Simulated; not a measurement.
All-electron atom: Ag2+ in [Kr] 4d9. Calculated with a radial shooting solver on a logarithmic mesh with Libxc functionals: Dirac Kohn-Sham, PW91, spin-unpolarised, spherical densities, finite nucleus; open shells fill j = l - 1/2 first; Fermi nuclear charge, rms radius 4.5454 fm.

Spin-orbit splittings of the eigenvalues, e(l+1/2) - e(l-1/2), with zeta = 2 splitting/(2l+1) and mean radii in bohr:

| shell | occ. | splitting (eV) | zeta (eV) | <r> j=l-1/2 | <r> j=l+1/2 |
|---|---|---|---|---|---|
| 2p | 6 | 175.4 | 116.9 | 0.1141 | 0.1192 |
| 3p | 6 | 30.96 | 20.64 | 0.3600 | 0.3709 |
| 3d | 10 | 6.234 | 2.494 | 0.3437 | 0.3472 |
| 4p | 6 | 5.147 | 3.431 | 0.9743 | 1.005 |
| 4d | 9 | 0.6181 | 0.2472 | 1.300 | 1.317 |
| 5p | 0 | 0.4443 | 0.2962 | 3.020 | 3.098 |

The calculation behind this took 0.09 s of wall time on one thread (processor not recorded).
